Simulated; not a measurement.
Consider the formal exchange of groups at a C–N bond: `N[CH](F)[SnH3]` + `C#C` → `C#C[CH](F)[SnH3]` + NH₃.

Computed with an electronic-structure code on PBE0-D4/def2-TZVP structures; ΔE is electronic, products minus reactants. CBS: MP2 limit from def2 TZ/QZ plus the TZ coupled-cluster correction, frozen cores. This one scheme is used for every species. DFT in def2-TZVPP. def2 core potentials past Kr. For Sn outer-core shells are correlated without core-valence functions, which leaves a few kJ/mol of doubt a bond. Each species was taken in one conformer, which may not be the lowest.

`N[CH](F)[SnH3]`:

Z-matrix (Å, degrees):
```
C
F 1 1.418
Sn 1 2.176 2 107.8
N 1 1.402 2 113.0 3 123.0
H 1 1.092 2 105.1 3 -117.9
H 3 1.709 1 106.8 2 83.1
H 3 1.704 1 110.3 2 -36.8
H 3 1.706 1 109.6 2 -158.0
H 4 1.013 1 113.5 2 62.3
H 4 1.010 1 113.8 2 -64.3
```

`C#C`:

Cartesian coordinates in Å:
```
C -0.199 0.345 -0.447
C 0.199 -0.345 0.447
H -0.554 0.959 -1.241
H 0.554 -0.959 1.241
```

`C#C[CH](F)[SnH3]`:

```xyz
10

C     2.146    0.485    1.060
C     1.205   -0.173    0.704
C     0.045   -0.896    0.257
F     0.391   -1.926   -0.612
Sn   -1.326    0.458   -0.789
H     2.986    1.055    1.382
H    -0.479   -1.344    1.106
H    -2.647   -0.462   -1.353
H    -0.471    1.165   -2.078
H    -1.851    1.638    0.324
```

NH₃:

```xyz
4

N    -0.149    0.134    0.198
H     0.723   -0.227    0.564
H    -0.658   -0.652   -0.187
H     0.083    0.745   -0.575
```

Q: Is it downhill or uphill in electronic energy at CCSD(T)/CBS, and by how much? (Estimate.)

A: the program gave: Downhill: ΔE = -17.0 kJ/mol.

Q: What do these levels give: B2PLYP, r2SCAN, HF/def2-TZVPP, CCSD/def2-TZVPP, HF/def2-QZVPP, HF/CBS(def2)? (Best estimate.)

A: Computed: B2PLYP -17.2, r2SCAN -19.2, HF/def2-TZVPP -13.6, CCSD/def2-TZVPP -16.1, HF/def2-QZVPP -14.2, HF/CBS(def2) -14.2 kJ/mol.

Largest T1 diagnostic among the species: 0.013.

In def2-TZVPP, CCSD(T) changes the Hartree–Fock value by −3.0 kJ/mol (the triples alone add −0.6 kJ/mol) and MP2 changes it by −8.0 kJ/mol.

Wall-clock times of runs on species here (4 to 10 atoms): PBE0-D4/def2-TZVPP single point (4 runs), 0.4 to 2.3 s each on 2 to 4 threads; PBE0-D4/def2-TZVP vibrational analysis (2 runs), 6 to 7.5 s each on 2 threads; CCSD(T)/def2-QZVPP single point (2 runs), 10 s each on 2 threads; PBE0-D4/def2-TZVP relaxation (4 runs), 2.4 to 28 s each on 2 to 4 threads; MP2/def2-QZVPP single point (2 runs), 7.5 to 15 s each on 4 threads; CCSD(T)/def2-TZVPP single point (4 runs), 1.1 s to 2.4 min each on 2 to 4 threads. They ran on various AMD EPYC and Arm Neoverse processors (where recorded). Some hosts were shared, so the times are rough. The program was a development build.
